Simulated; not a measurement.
Reactions of `FCCBS`.

Calculated with an electronic-structure code (gas phase, PBE0-D4/def2-TZVP geometries, no zero-point term in ΔE). CBS: MP2 limit from def2 TZ/QZ plus the TZ coupled-cluster correction, frozen cores. This one scheme is used for every species, atoms too. No spin–orbit coupling; open shells (•) take unrestricted orbitals. Spin–orbit coupling would lower the free atoms: a little for B, C, F, S. Each species was taken in one conformer, which may not be the lowest.

Task: Order these by ΔE at CCSD(T)/CBS, lowest first. (An estimate is asked.)
A. `FCCBS` + `CO[SiH2]C` → `CBCCF` + `CO[SiH2]S`
B. `FCCBS` + H₂ → `CCBS` + H–F
C. `FCCBS` + `C=N` → `N=CBCCF` + H₂S
D. `FCCBS` + `CCB(O)O` → `OB(O)BS` + `CCCCF`
E. `FCCBS` + H–F → `FBS` + `CCF`
F. `FCCBS` → B• + 2 C• + F• + 6 H• + S•
G. `FCCBS` + H₂ → `CBS` + `CF`
H. `FCCBS` + CH₃OH → `COCCF` + `BS`

Result: E (-122.8 kJ/mol), B (-99.4 kJ/mol), G (-52.0 kJ/mol), A (+29.3 kJ/mol), D (+53.5 kJ/mol), H (+76.5 kJ/mol), C (+89.6 kJ/mol), F (+4105.7 kJ/mol).

Largest T1 diagnostic: 0.015, for `OB(O)BS`.

Wall times of runs on species here: PBE0-D4/def2-TZVP vibrational analysis (18 runs), 0.15 s to 5.5 min each. They ran on 2 to 4 threads of various AMD EPYC, Arm Neoverse and Intel Xeon processors (where recorded), plus one NVIDIA H100 GPU for one of the runs. Some shared hosts and GPUs; development build.
